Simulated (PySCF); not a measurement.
Isomers of C3H10N2Si, one GFN2-xTB conformer each. Single-point energies are computed at PBE0/pcSseg-1 (PySCF, gas phase, no added dispersion term), electronic only.

```json
{"SMILES": "CN1CCN[SiH2]1", "GFN2-xTB relative energy (kcal/mol)": "0.0"}
{"SMILES": "CN[SiH]1CNC1", "GFN2-xTB relative energy (kcal/mol)": "50.8"}
{"SMILES": "C=N[Si@@H](C)NC", "GFN2-xTB relative energy (kcal/mol)": "35.8"}
```

Conformers: `[CH3:1][N:2]1[CH2:3][CH2:4][NH:5][SiH2:6]1` with C1–N2–C3–C4 178°, N2–C3–C4–N5 36°, C3–C4–N5–Si6 -30°, C4–N5–Si6–N2 12°; `[CH3:1][NH:2][SiH:3]1[CH2:4][NH:5][CH2:6]1` with C1–N2–Si3–C4 93°, N2–Si3–C4–N5 93°, Si3–C4–N5–C6 17°, C4–N5–C6–Si3 -17°, N2–Si3–C6–N5 -107°; `[CH2:1]=[N:2][Si@@H:3]([CH3:4])[NH:5][CH3:6]` with C1–N2–Si3–C4 106°, N2–Si3–N5–C6 -168°.

Q: What does PBE0/pcSseg-1 give for the same structures?

A: 
| SMILES | PBE0/pcSseg-1 E (Eh) | PBE0/pcSseg-1 (kcal/mol) | GFN2-xTB (kcal/mol) | point group |
| --- | --- | --- | --- | --- |
| CN1CCN[SiH2]1 | -518.91933 | 0.0 | 0.0 | C1 |
| C=N[Si@@H](C)NC | -518.91308 | 3.9 | 35.8 | C1 |
| CN[SiH]1CNC1 | -518.87879 | 25.4 | 50.8 | C1 |

Both levels put the same isomer lowest; measured from each level's own lowest isomer, the values differ by up to 31.9 kcal/mol (C=N[Si@@H](C)NC: 35.8 against 3.9). As drawn, the highest has a four-membered ring and an Si–C bond, which the lowest lacks.

Q: Which frontier levels, dipoles and rotational constants go with these structures?

A: 
```json
{"SMILES": "CN1CCN[SiH2]1", "HOMO (eV, PBE0/pcSseg-1)": "-6.10", "LUMO (eV)": "0.68", "dipole (D)": "0.73", "A, B, C (MHz)": "4440, 2934, 1892"}
{"SMILES": "C=N[Si@@H](C)NC", "HOMO (eV, PBE0/pcSseg-1)": "-6.40", "LUMO (eV)": "-0.60", "dipole (D)": "0.34", "A, B, C (MHz)": "4476, 1833, 1422"}
{"SMILES": "CN[SiH]1CNC1", "HOMO (eV, PBE0/pcSseg-1)": "-6.00", "LUMO (eV)": "0.87", "dipole (D)": "1.00", "A, B, C (MHz)": "6656, 1686, 1562"}
```

Timing: 3 timed runs behind this (PBE0/pcSseg-1 NMR shielding; inputs of 16 atoms) took 28 to 66 s of wall time each, on one thread of Arm Neoverse N1 or Arm Neoverse V1 (where recorded). Some hosts were shared, so the times are rough.
